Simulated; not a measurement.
Results of a calculation; reference values are marked as such.
U, configuration [Rn] 5f3 6d1 7s2. Level of theory: scalar-relativistic Kohn-Sham, PBE, spin-unpolarised, spherical densities, point nucleus (a radial shooting solver on a logarithmic mesh with Libxc functionals).

Radial electron density D(r) = 4 pi r^2 rho(r):

r (bohr),D(r) (e/bohr)
0.001965,50.58
0.002706,70.62
0.003727,93.60
0.005132,115.6
0.007068,130.3
0.009733,131.8
0.0134,122.0
0.01846,117.1
0.02542,137.0
0.03501,172.1
0.04821,176.5
0.06639,147.1
0.09216,155.4
0.1269,171.7
0.1748,121.0
0.2407,113.2
0.3315,117.5
0.4565,60.88
0.6286,39.89
0.8657,28.80
1.192,14.73
1.642,8.815
2.261,3.984
3.114,1.566
4.288,0.7559
5.905,0.2377
8.132,0.03348
11.2,0.001693

D(r) has 4 maxima, at r = 0.00856, 0.0424, 0.118, 0.292 bohr, and minima at 0.0173, 0.0749, 0.208 bohr, inside which lie 1.85, 10.85, 30.07 electrons.

Run time: the run behind this took 0.23 s of wall time on one thread (processor not recorded).
